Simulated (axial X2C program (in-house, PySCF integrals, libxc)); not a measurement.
CaAt: cheaper levels and CCSD(T), with spin–orbit coupling

Computed with an in-house all-electron X2C program for linear molecules (integrals from PySCF). Two-component (2c) means X2C with spin–orbit coupling and atomic mean-field two-electron Coulomb and Gaunt terms. Basis: At dyall-cv3z [12s14p10d5f1g], Ca dyall-cv3z [11s12p6d4f] (cores contracted in-house); Gaussian nuclei, density fitting, unrestricted open shells. Masses: At 209.987 u, Ca 39.963 u.

State: Ω = 1/2 (⟨Sz⟩ = 0.50, ⟨Lz⟩ = 0.00 at HF); fragments At + Ca.

```json
{"level": "PBE0", "Re (Å)": "2.928", "ωe (cm⁻¹)": "208.1", "De (eV)": "2.20"}
{"level": "HF", "Re (Å)": "3.017", "ωe (cm⁻¹)": "200.3", "De (eV)": "1.68"}
{"level": "MP2", "Re (Å)": "3.005", "ωe (cm⁻¹)": "202.5", "De (eV)": "2.09"}
{"level": "CCSD", "Re (Å)": "3.006", "ωe (cm⁻¹)": "201.9", "De (eV)": "1.82"}
{"level": "B97-3", "Re (Å)": "2.961", "ωe (cm⁻¹)": "198.5", "De (eV)": "1.91"}
```

Correlated methods: 9 electrons correlated (number of frozen shells: At 5 s, 4 p, 3 d, 1 f; Ca 3 s, 2 p), 285 virtual spin orbitals or spinors in MP2, 90 natural virtuals in coupled cluster.

CCSD(T), same Hamiltonian and basis:

Re = 3.006 Å, ωe = 201.7 cm⁻¹, De = 1.90 eV; T1 = 0.011 (Lee–Taylor normalisation).

Problem. Give the differences from CCSD(T) in the columns below.

Solution. 

```tsv
level	ΔRe (Å)	Δωe (cm⁻¹)	ΔDe (eV)
PBE0	-0.078	6.4	0.30
HF	0.011	-1.4	-0.22
MP2	-0.001	0.8	0.19
CCSD	0.000	0.2	-0.08
B97-3	-0.045	-3.2	0.01
```

The state is a single determinant with fixed occupations, the lowest that a limited PBE0 search found. Dissociation energies refer to the lowest single-determinant-based atoms at the same level and basis. Density functionals use the spin component along the axis (collinear). Coupled cluster ran in a truncated set of natural virtual spinors; the MP2 energy of the rest was added. (T) has no such correction and the atoms are truncated less, which lowers De at CCSD(T) by a hundredth of an eV or more. Without a current term, density functionals place determinants with orbital angular momentum somewhat too high. The outer-core s and p shells of the metal are frozen in the correlated rows, which leaves out core–valence correlation; for alkali and alkaline-earth bonds that tends to lengthen them. With the outer-core shells frozen, correlated bond lengths of heavy atoms tend to come out a few hundredths of an ångström too long.

Timing: 5 timed runs behind this (inputs of 2 atoms) took 17 to 34 s of wall time each (median 19 s), on one thread of Arm Neoverse V1. The hosts were shared with other jobs, which can slow a run.
